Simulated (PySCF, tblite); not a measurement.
Isomers of C2H10OPSi2 (doublet state). Method: GFN2-xTB as coded in tblite; computed harmonic values from a numerical Hessian at the method's own geometry, unscaled. This tight-binding method is rough: wavenumbers can miss measured ones by several per cent, in bad cases by 10 to 20. Modes of hydrogen on phosphorus and silicon can be 10 to 20 % off. One conformer each. Open shells enter through the occupations alone, without spin polarisation, and single modes of such species can be off by tens of per cent.

Electronic energies: B3LYP/pcH-1 single points on the GFN2-xTB geometries (PySCF, gas phase).

```json
{"SMILES": "CCO[SiH2][SiH]P", "electronic energy, lowest = 0 (kJ/mol)": "23.9"}
{"SMILES": "C[CH]O[SiH2][SiH2]P", "electronic energy, lowest = 0 (kJ/mol)": "73.1"}
{"SMILES": "CCO[SiH2][SiH2][PH]", "electronic energy, lowest = 0 (kJ/mol)": "0.0"}
{"SMILES": "CCO[SiH][SiH2]P", "electronic energy, lowest = 0 (kJ/mol)": "51.8"}
{"SMILES": "[CH2]CO[SiH2][SiH2]P", "electronic energy, lowest = 0 (kJ/mol)": "112.3"}
```

Q: How do GFN2-xTB zero-point energies change the relative energies?

A: 
```tsv
SMILES	ZPE (kJ/mol)	of it from modes above 1550 cm⁻¹	electronic (kJ/mol)	with ZPE, lowest = 0 (kJ/mol)	lowest mode (cm⁻¹)	rings
CCO[SiH2][SiH2][PH]	289.0	155.3	0.0	0.0	24	0
CCO[SiH2][SiH]P	292.5	155.9	23.9	27.4	18	0
CCO[SiH][SiH2]P	291.8	155.5	51.8	54.5	26	0
C[CH]O[SiH2][SiH2]P	275.4	151.2	73.1	59.6	31	0
[CH2]CO[SiH2][SiH2]P	273.0	151.2	112.3	96.2	29	0
```

The zero-point energies span 19.5 kJ/mol, from `[CH2]CO[SiH2][SiH2]P` to `CCO[SiH2][SiH]P`. The order is unchanged.

Q: And how do the electronic energies of GFN2-xTB itself compare?

A: `CCO[SiH2][SiH2][PH]` 0.0; `CCO[SiH2][SiH]P` 15.3; `CCO[SiH][SiH2]P` 32.6; `C[CH]O[SiH2][SiH2]P` 86.5; `[CH2]CO[SiH2][SiH2]P` 144.5 kJ/mol, lowest = 0. Against the energies above, taken from the same isomer `CCO[SiH2][SiH2][PH]`, the largest difference is 32.2 kJ/mol.

Q: What do entropy and thermal enthalpy add at 298.15 K and 1 bar (rigid rotor, harmonic oscillator, one conformer each)?

A: 
```tsv
SMILES	point group	symmetry number	S (J/(mol K))	H − H(0) (kJ/mol)	ZPE + H − H(0) − TS (kJ/mol)
CCO[SiH][SiH2]P	C1	1	449.9	31.41	189.0
C[CH]O[SiH2][SiH2]P	C1	1	460.6	33.32	171.4
[CH2]CO[SiH2][SiH2]P	C1	1	447.3	32.35	172.0
```

S holds R ln(2S + 1) for the spin.

Not tabulated: `CCO[SiH2][SiH2][PH]` (lowest mode only 24 cm⁻¹); `CCO[SiH2][SiH]P` (lowest mode only 18 cm⁻¹).

Wall time of the runs with 16 atoms in the input: PySCF (5 runs), 68 s to 1.9 min each. They ran on one thread of various AMD EPYC and Arm Neoverse processors. Each time covers all that its run computed. The hosts were shared with other jobs.
